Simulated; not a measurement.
All-electron atom: Md VI in [Rn] 5f10.

Method: scalar-relativistic Kohn-Sham, r2SCAN, spin-polarised, spherical densities, finite nucleus; open shells are filled with parallel spins first (spin-orbit coupling, left out, can overturn this in heavy ions); meta-GGA in the generalised Kohn-Sham scheme; Fermi nuclear charge, rms radius 5.89 fm (estimated from 0.836 A^(1/3) + 0.57 fm); computed with a radial shooting solver on a logarithmic mesh with Libxc functionals.

Energy parts (hartree):
part                       energy
total                 -35607.2043
kinetic                43755.4086
electron-nucleus      -91640.5870
Hartree                12836.4683
exchange-correlation    -558.4941

Orbitals (lengths in bohr, moments of r in powers of bohr; <r^-3> diverges for s and p1/2; r(max) is where P^2 peaks):
\begin{tabular}{lrrrrrr}
orbital & occ. & eigenvalue (hartree) & <r^4> & r(max) & <r^-3> & <r> \\ \hline
1s up & 1 & -5381.335 & 1.171e-07 & 0.006774 & - & 0.01181 \\
1s down & 1 & -5381.335 & 1.171e-07 & 0.006774 & - & 0.01181 \\
2s up & 1 & -1047.684 & 0.00001525 & 0.04153 & - & 0.04949 \\
2s down & 1 & -1047.684 & 0.00001525 & 0.04153 & - & 0.04949 \\
2p up & 3 & -838.5234 & 0.00001548 & 0.03659 & 71500 & 0.04751 \\
2p down & 3 & -838.5229 & 0.00001548 & 0.03659 & 71500 & 0.04751 \\
3s up & 1 & -274.6854 & 0.0005356 & 0.1184 & - & 0.1280 \\
3s down & 1 & -274.6494 & 0.0005355 & 0.1184 & - & 0.1280 \\
3p up & 3 & -217.6804 & 0.0006939 & 0.1236 & 18040 & 0.1346 \\
3p down & 3 & -217.6416 & 0.0006938 & 0.1236 & 18040 & 0.1345 \\
3d up & 5 & -175.0878 & 0.0005454 & 0.1017 & 1816 & 0.1232 \\
3d down & 5 & -175.0580 & 0.0005452 & 0.1017 & 1816 & 0.1231 \\
4s up & 1 & -75.80172 & 0.01031 & 0.2626 & - & 0.2746 \\
4s down & 1 & -75.78578 & 0.01032 & 0.2626 & - & 0.2747 \\
4p up & 3 & -57.20392 & 0.01510 & 0.2851 & 4987 & 0.2999 \\
4p down & 3 & -57.19485 & 0.01510 & 0.2852 & 4984 & 0.2999 \\
4d up & 5 & -40.89176 & 0.01857 & 0.2876 & 466.5 & 0.3100 \\
4d down & 5 & -40.87945 & 0.01855 & 0.2877 & 466.2 & 0.3100 \\
4f up & 7 & -24.53750 & 0.01870 & 0.2461 & 107.6 & 0.2995 \\
4f down & 7 & -24.50855 & 0.01865 & 0.2462 & 107.6 & 0.2995 \\
5s up & 1 & -19.50307 & 0.1682 & 0.5347 & - & 0.5579 \\
5s down & 1 & -19.40909 & 0.1668 & 0.5338 & - & 0.5566 \\
5p up & 3 & -13.55889 & 0.2839 & 0.5987 & 1282 & 0.6320 \\
5p down & 3 & -13.43112 & 0.2819 & 0.5975 & 1293 & 0.6305 \\
5d up & 5 & -7.91375 & 0.5266 & 0.6648 & 102.7 & 0.7245 \\
5d down & 5 & -7.76709 & 0.5276 & 0.6633 & 103.4 & 0.7237 \\
5f up & 7 & -2.67866 & 2.110 & 0.7856 & 14.44 & 0.9614 \\
5f down & 3 & -2.54194 & 2.278 & 0.7865 & 14.24 & 0.9733 \\
6s up & 1 & -4.68913 & 3.426 & 1.101 & - & 1.184 \\
6s down & 1 & -4.58983 & 3.565 & 1.106 & - & 1.195 \\
6p up & 3 & -3.15440 & 7.468 & 1.311 & 237.8 & 1.433 \\
6p down & 3 & -3.09263 & 7.801 & 1.321 & 228.6 & 1.448 \\
6d up & 0 & -1.76980 & 24.53 & 1.686 & 13.41 & 1.904 \\
6d down & 0 & -1.73402 & 25.62 & 1.701 & 13.00 & 1.923 \\
7s up & 0 & -1.61387 & 67.58 & 2.373 & - & 2.515 \\
7s down & 0 & -1.58419 & 70.59 & 2.395 & - & 2.537 \\
\end{tabular}

The highest occupied level is 5f down at -69.170 eV. The electron density at the nucleus is 1.495e+07 e/bohr^3 (large components only). The density falls to 0.001 e/bohr^3 at r = 2.99 bohr. Summed over all electrons, <r^2> = 41.05 bohr^2, which gives a Langevin (diamagnetic) susceptibility term of -32.5 x 10^-6 cm^3/mol.

Run time: the calculation behind this took 0.41 s (wall time) on one thread (processor not recorded).
